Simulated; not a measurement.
Species: the tin ion Sn39+. Configuration: [He] 2s2 2p5 3s1 4f1 (not the ground configuration).

Calculated with a radial shooting solver on a logarithmic mesh with Libxc functionals: Dirac Kohn-Sham, exchange-only PBE, spin-unpolarised, spherical densities, finite nucleus; open shells fill j = l - 1/2 first; Fermi nuclear charge, rms radius 4.6519 fm.

Energy parts (eV):
part                   energy
total             -126143.577
kinetic            134420.687
electron-nucleus  -271703.004
Hartree             13348.962
exchange            -2210.221

Orbitals (lengths in bohr, moments of r in powers of bohr; <r^-3> diverges for s and p1/2; r(max) is where P^2 peaks; r(90%) holds 90 % of the orbital's charge):
orbital  occ.  eigenvalue (eV)   r(max)  r(90%)  <r^-3>  small-component weight
1s1/2       2        -31691.56  0.01876  0.0521       -                3.38e-02
2s1/2       2        -6832.740   0.1048   0.188       -                7.52e-03
2p1/2       2        -6598.796  0.08039   0.168       -                7.48e-03
2p3/2       3        -6353.920  0.08474   0.174    4556                7.18e-03
3s1/2       1        -2774.383   0.2789   0.424       -                2.94e-03
4f5/2       1        -1351.593   0.3908   0.640   26.04                1.38e-03
4f7/2       0        -1348.906   0.3921   0.641   25.59                1.38e-03

The highest occupied level is 4f5/2 at -1351.6 eV. The density falls to 0.001 e/bohr^3 at r = 1.04 bohr. The electron density at the nucleus is 1.905e+05 e/bohr^3.

The calculation behind this needed 0.07 s of wall time on one thread (processor not recorded).
